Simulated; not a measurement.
Results of a calculation; reference values are marked as such.
Coulomb parameter of the 5f shell of the berkelium ion Bk+ in the model configuration [Rn] 5f7.5 6d1.5 7s1, as a second difference U = [E(n + 1) + E(n - 1) - 2 E(n)] / (1)^2 with all orbitals relaxed. "Bare": the charge of the atom changes with n. "Screened": the 6d shell takes up the change at fixed total charge, which measures U(5f,5f) + U(6d,6d) - 2 U(5f,6d). Code: a radial shooting solver on a logarithmic mesh with Libxc functionals. Model: Dirac Kohn-Sham, BLYP, spin-unpolarised, spherical densities, point nucleus; open shells are shared between the two j in proportion to 2j + 1.

| case | configuration | E - E(n) (eV) |
|---|---|---|
| start | [Rn] 5f7.5 6d1.5 7s1 | 0.000 |
| bare +1 | [Rn] 5f8.5 6d1.5 7s1 | -9.876 |
| bare -1 | [Rn] 5f6.5 6d1.5 7s1 | 22.254 |
| screened +1 | [Rn] 5f8.5 6d0.5 7s1 | -5.900 |
| screened -1 | [Rn] 5f6.5 6d2.5 7s1 | 8.845 |

U(bare) = 12.378 eV, U(screened by 6d) = 2.946 eV, against the Slater integral F0(5f,5f) = 21.063 eV with frozen orbitals.

Timing: 5 timed runs behind this needed 0.33 to 0.4 s of wall time each (median 0.36 s), on one thread (processor not recorded).
